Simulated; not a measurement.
Input (CCSD(T)/aug-cc-pVDZ):

Input:
```yaml
crystal:
  periodic: [false, false, false]
  atoms:
    - {symbol: B, position_ang: [-0.00000000, -0.00000000, -0.58802645]}
    - {symbol: N, position_ang: [0.00000000, 0.00000000, 0.67320420]}
    - {symbol: H, position_ang: [-0.00000000, -0.00000000, -1.77229712]}
basis:
  gaussian:
    orbitals: aug-cc-pVDZ
total_charge: -1
magnetization: {spin_polarized: false}
correlation: {method: ccsd_t, electrons: outside_noble_gas}
output: {forces: true}
```

Output:

```
Functional definition: HF
integrals: 0.02 GiB planned
543 factors; integrals over basis functions are off by at most 9.6e-4 eV
mean field: 0.09 GiB planned
mean field evaluation 1: about -2167.0545 eV, gradient 1.8e1 eV
mean field evaluation 2: about -2167.0563 eV, gradient 1.8e1 eV
mean field evaluation 4: about -2168.3591 eV, gradient 3.4e0 eV
mean field evaluation 8: about -2168.4226 eV, gradient 9.5e-2 eV
mean field evaluation 16: about -2168.4152 eV, gradient 8.5e-1 eV
mean field -2168.42263885 eV, -79.6880621682 hartree, gradient 1.1e-6 eV, S^2 0.000000; 0 other end points of the search recorded, 0 dependent functions left out
2 core orbitals not correlated
reference -2168.42263885 eV, -79.6880621682 hartree; 5, 5 occupied and 48, 48 virtual orbitals, 543 factors
densities: 0.12 GiB planned
second order -7.63660870 eV of doubles, -0.00000000 eV of singles
coupled cluster: 0.10 GiB planned
cycle   1  -7.42017535 eV  change    2.2e-1 eV  update   9.9e-2
cycle   2  -7.70460066 eV  change   -2.8e-1 eV  update   3.5e-2
cycle   3  -7.79808173 eV  change   -9.3e-2 eV  update   1.8e-2
cycle   4  -7.79954738 eV  change   -1.5e-3 eV  update   6.1e-3
cycle   5  -7.79957771 eV  change   -3.0e-5 eV  update   2.4e-3
cycle   6  -7.80109606 eV  change   -1.5e-3 eV  update   8.8e-4
cycle   7  -7.80097658 eV  change    1.2e-4 eV  update   3.7e-4
cycle   8  -7.80087970 eV  change    9.7e-5 eV  update   1.6e-4
cycle   9  -7.80091416 eV  change   -3.4e-5 eV  update   7.2e-5
cycle  10  -7.80090299 eV  change    1.1e-5 eV  update   2.5e-5
cycle  11  -7.80087545 eV  change    2.8e-5 eV  update   1.1e-5
cycle  12  -7.80088172 eV  change   -6.3e-6 eV  update   3.8e-6
perturbative correction -0.39285022 eV, -0.0144369792 hartree
the calculation of the forces begins
Total energy: -2176.61637080 eV, -79.9891762632 hartree
Atom 0 at    -0.000000    -0.000000    -0.588026 Å, force    -0.000000     0.000000    -1.774326 eV/Å
Atom 1 at     0.000000     0.000000     0.673204 Å, force     0.000000    -0.000000     2.203282 eV/Å
Atom 2 at    -0.000000    -0.000000    -1.772297 Å, force     0.000000    -0.000000    -0.428956 eV/Å
Dipole moment:     0.000000     0.000000    -0.493632 e Å
```
